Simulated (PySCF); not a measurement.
A computed series MOF

Computed with PySCF 2.14.0, PBE0, def2-SVP on the ligands, density fitting, scalar-relativistic core potentials, no spin-orbit coupling, vacuum. Each member is relaxed from one template within its symmetry. Distances are means of the shortest metal–ligand contacts, charges and spins Mulliken's. lcecp potentials hold a fixed number of 4f electrons in the core, out of states, spins and gaps.

```
metal             basis on the metal  point group  M–O (Å)  M–F (Å)  charge on M (e)  dipole (D)  strongest infrared band, degenerate modes summed (cm⁻¹)  unstable modes (below −25 cm⁻¹)
    Y            def2-SVP with ECP28           Cs    1.816    2.019             0.84        7.48                                                      873                                0
   Ce         lcecp-1-SVP with ECP47           Cs    1.894    2.127             0.96        7.55                                                      810                                0
   Gd         lcecp-1-SVP with ECP53           Cs    1.840    2.053             0.91        7.60                                                      826                                0
   Ho         lcecp-1-SVP with ECP56           Cs    1.818    2.018             0.90        7.58                                                      836                                0
   Yb         lcecp-1-SVP with ECP59           Cs    1.801    1.984             0.90        7.59                                                      840                                0
   Tl            def2-SVP with ECP60          C∞v    1.894    1.989             0.87        1.53                                                        –                                0
   Lr  Stuttgart RSC 1997 with ECP60           Cs    1.843    2.001             0.86        7.62                                                      818                                0
```

Question: What does the calculation give for Pm, lcecp-1-SVP with ECP50?

Answer: point group: Cs, M–O (Å): 1.862, M–F (Å): 2.087, charge on M (e): 0.91, dipole (D): 7.52, strongest infrared band, degenerate modes summed (cm⁻¹): 822, unstable modes (below −25 cm⁻¹): 0.
```xyz
3

Pm    0.0411    0.0000   -0.3661
O     1.5552    0.0000    0.7183
F    -1.6885    0.0000    0.8017
```

From Ce to Yb the M–O distance shrinks by 0.09 Å, the lanthanide contraction.

One start shape was tried for each, so a minimum needn't be the lowest isomer.

Cost: 24 timed runs behind this (inputs of 3 atoms) needed 2 to 60 s of wall time each (median 8.7 s), on 2 threads of Arm Neoverse V1 or Arm Neoverse V2. The hosts were shared with other jobs.
